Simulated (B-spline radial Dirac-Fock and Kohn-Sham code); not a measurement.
What relativity does to the binding energies of Fm³¹⁺

System: the Fm³¹⁺ ion in the configuration [Xe] 4f14 5d1.

Both columns are ΔSCF binding energies of the configuration average from a radial finite-basis atomic code: non-relativistic Hartree-Fock with a point nucleus, and Dirac-Fock with a finite nucleus and the Coulomb interaction alone, averaged over the two j levels with weights 2j+1.

```tsv
shell	Hartree-Fock (eV)	Dirac-Fock (eV)	shift (eV)	shift (%)
1s	121044.4	143860.2	+22815.78	+18.85
2s	22267.5	28677.4	+6409.91	+28.79
2p	21606.3	23840.2	+2233.83	+10.34
3s	6498.7	8180.0	+1681.28	+25.87
3p	6171.4	6825.1	+653.72	+10.59
3d	5566.7	5541.5	-25.15	-0.45
4s	2383.9	2869.3	+485.39	+20.36
4p	2226.4	2412.1	+185.69	+8.34
4d	1933.2	1927.1	-6.10	-0.32
4f	1527.8	1478.1	-49.78	-3.26
5s	1131.3	1286.1	+154.75	+13.68
5p	1054.9	1113.5	+58.61	+5.56
5d	933.3	932.3	-1.02	-0.11
```

Relativity binds 1s, 2s, 2p, 3s, 3p, 4s, 4p, 5s, 5p more strongly, among those listed most of all 2s in relative terms, and 3d, 4d, 4f, 5d more weakly, because the contracted s and p shells screen the nucleus better.

Values without a named source are computed, but for edge energies of neutral atoms, which are taken from tables.
